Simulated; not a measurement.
The numbers below are computed, except where a source is named.
Problem. The mean radii <r> (bohr) of the occupied orbitals of an atom or ion are listed with their occupations. Level of theory: scalar-relativistic Kohn-Sham, r2SCAN, spin-polarised, spherical densities, finite nucleus; meta-GGA in the generalised Kohn-Sham scheme; Fermi nuclear charge, rms radius of each element as measured or else 0.836 A^(1/3) + 0.57 fm (a radial shooting solver on a logarithmic mesh with Libxc functionals).

| orbital | occ. | <r> |
|---|---|---|
| 1s up | 1 | 0.01181 |
| 1s down | 1 | 0.01181 |
| 2s up | 1 | 0.04947 |
| 2s down | 1 | 0.04946 |
| 2p up | 3 | 0.04748 |
| 2p down | 3 | 0.04746 |
| 3s up | 1 | 0.1268 |
| 3s down | 1 | 0.1268 |
| 3p up | 3 | 0.1326 |
| 3p down | 3 | 0.1326 |
| 3d up | 5 | 0.1209 |
| 3d down | 5 | 0.1209 |
| 4s up | 1 | 0.2561 |
| 4s down | 1 | 0.2562 |
| 4p up | 3 | 0.2722 |
| 4p down | 3 | 0.2726 |
| 4d up | 5 | 0.2710 |

Name the element and its charge. Open shells, if any, are filled with parallel spins first.

Solution. Z = 101, mendelevium, charge +60: Md60+ in [Kr] 4d5. The 1s radius gives Z: for a bare nucleus <r> = (2 gamma + 1)/(2Z) with gamma = sqrt(1 - (Z/c)^2), 0.01164 bohr for Z = 101, and screening makes it slightly larger (0.01181 here). The occupations add up to 41, and the charge is Z minus that.

The calculation behind this took 0.21 s (wall time) on one thread (processor not recorded).
